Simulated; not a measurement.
Reactions of `O[BH][GaH][GeH3]`.

Program: an electronic-structure code. Geometries: PBE0-D4/def2-TZVP. ΔE: electronic, gas phase. CBS: MP2 limit from def2 TZ/QZ plus the TZ coupled-cluster correction, frozen cores. This one scheme is used for every species, atoms too. No spin–orbit coupling; open shells (•) take unrestricted orbitals. Spin–orbit coupling would lower the free atoms: a little for B, O; clearly for Ga, Ge. For Ga, Ge outer-core shells are correlated without core-valence functions, so the limit isn't a true one: a few kJ/mol of doubt a bond, and 10 to 20 or more in all where bonds break to atoms. Scalar relativity is left out up to krypton. One conformer a species, not always the lowest. Close contacts that the SMILES don't draw, and that count in the energies: S···B 2.14 Å in `BCSBO`.

Problem. Order these by ΔE at CCSD(T)/CBS, lowest first. (Estimate.)
A. `O[BH][GaH][GeH3]` + `CCO` → `[GaH2][GeH3]` + `OBCCO`
B. `O[BH][GaH][GeH3]` + H–F → `OBF` + `[GaH2][GeH3]`
C. `O[BH][GaH][GeH3]` + HCl → `[Cl][GaH][GeH3]` + `BO`
D. `O[BH][GaH][GeH3]` + `BCS` → `BCSBO` + `[GaH2][GeH3]`
E. `O[BH][GaH][GeH3]` → B• + Ga• + Ge• + 6 H• + O•
F. `O[BH][GaH][GeH3]` + `NB(O)Cl` → `NB(Cl)[O][GeH3]` + `O[BH][GaH2]`
G. `O[BH][GaH][GeH3]` + `[GaH3]` → `O[BH][GaH2]` + `[GaH2][GeH3]`

Solution. B (-165.0 kJ/mol), C (-151.4 kJ/mol), D (-121.6 kJ/mol), A (-17.9 kJ/mol), G (+4.0 kJ/mol), F (+27.8 kJ/mol), E (+2974.2 kJ/mol).

Largest T1 diagnostic: 0.014, for `O[BH][GaH2]`.

Wall times of runs on species here (2 to 12 atoms): PBE0-D4/def2-TZVP relaxation (15 runs), 0.65 s to 3 min each; PBE0-D4/def2-TZVP vibrational analysis (13 runs), 1.2 s to 2.5 min each. They ran on 2 to 4 threads of various AMD EPYC, Arm Neoverse and Intel Xeon processors (where recorded). Some hosts were shared with other jobs. The program was a development build.
